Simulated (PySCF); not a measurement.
## Heavy-atom effects in SMILES [O+]#[C-]->[Ru](<-[AsH3])(<-[AsH3])(<-[C-]#[O+])<-[C-]#[O+], C$_{3}$H$_{6}$As$_{2}$O$_{3}$Ru

Geometry:
```json
{"atom": "Ru1", "x (Å)": "-0.006", "y (Å)": "-0.006", "z (Å)": "0.004"}
{"atom": "As2", "x (Å)": "-0.006", "y (Å)": "-0.004", "z (Å)": "2.410"}
{"atom": "H3", "x (Å)": "0.767", "y (Å)": "1.062", "z (Å)": "3.152"}
{"atom": "H4", "x (Å)": "0.531", "y (Å)": "-1.207", "z (Å)": "3.151"}
{"atom": "H5", "x (Å)": "-1.316", "y (Å)": "0.132", "z (Å)": "3.152"}
{"atom": "As6", "x (Å)": "0.009", "y (Å)": "-0.011", "z (Å)": "-2.402"}
{"atom": "H7", "x (Å)": "0.702", "y (Å)": "-1.136", "z (Å)": "-3.135"}
{"atom": "H8", "x (Å)": "0.642", "y (Å)": "1.145", "z (Å)": "-3.142"}
{"atom": "H9", "x (Å)": "-1.303", "y (Å)": "-0.048", "z (Å)": "-3.153"}
{"atom": "C10", "x (Å)": "1.907", "y (Å)": "-0.001", "z (Å)": "0.010"}
{"atom": "O11", "x (Å)": "3.060", "y (Å)": "0.005", "z (Å)": "0.013"}
{"atom": "C12", "x (Å)": "-0.960", "y (Å)": "1.652", "z (Å)": "-0.004"}
{"atom": "O13", "x (Å)": "-1.531", "y (Å)": "2.654", "z (Å)": "-0.014"}
{"atom": "C14", "x (Å)": "-0.971", "y (Å)": "-1.659", "z (Å)": "0.004"}
{"atom": "O15", "x (Å)": "-1.557", "y (Å)": "-2.653", "z (Å)": "0.000"}
```

Method: GIAO shieldings at PBE0/pcSseg-1 (x2c-TZVPall-2c with s functions decontracted on As, x2c-TZVPall-2c with s functions decontracted on Ru), no solvent, finite nuclei, structure from PBE0-D3(BJ)/def2-SVP; PySCF integrals, density fitting.

Equivalent atoms are averaged.

Isotropic shieldings, spin-free X2C:
| atoms | σ (ppm) |
| --- | --- |
| Ru1 | 64 |
| As2/As6 | 1553 |
| O11/O13/O15 | -100.4 |
| C10/C12/C14 | -42.0 |
| H3/H4/H5/H7/H8/H9 | 26.50 |

(1) Give the shieldings of the two-component calculation and the changes.

(2) How much does spin–orbit coupling lower the total energy, and what happens to the HOMO–LUMO gap?

Answers

(1) 
| atoms | place against the nearest atom past Zn | spin change | σ, full (ppm) |
| --- | --- | --- | --- |
| Ru1 | itself | +566 | 630 |
| As2/As6 | itself | +326 | 1879 |
| O11/O13/O15 | 2 bonds away | +1.2 | -99.2 |
| C10/C12/C14 | bonded | +11.0 | -31.0 |
| H3/H4/H5/H7/H8/H9 | bonded | +1.42 | 27.92 |

Spin change: spin–orbit X2C less spin-free X2C; at a heavy nucleus it also holds the spin-dependent field terms, which shield all compounds of the element alike (a few ppm at F already). Among H and C the largest spin change is at C10/C12/C14 (bonded): shielded by 11.0 ppm, so its chemical shift falls against a spin-free estimate.

(2) With screened-nuclear spin–orbit coupling the energy falls by 12.5 eV, nearly all of it in the cores of the heavy atoms; the gap goes from 4.82 to 4.79 eV.

Run times: of two timed runs behind this (inputs of 15 atoms), the shorter took 6.4 min of wall time and the longer 22 min, on one thread of Arm Neoverse V1. The hosts were shared with other jobs, which can slow a run.
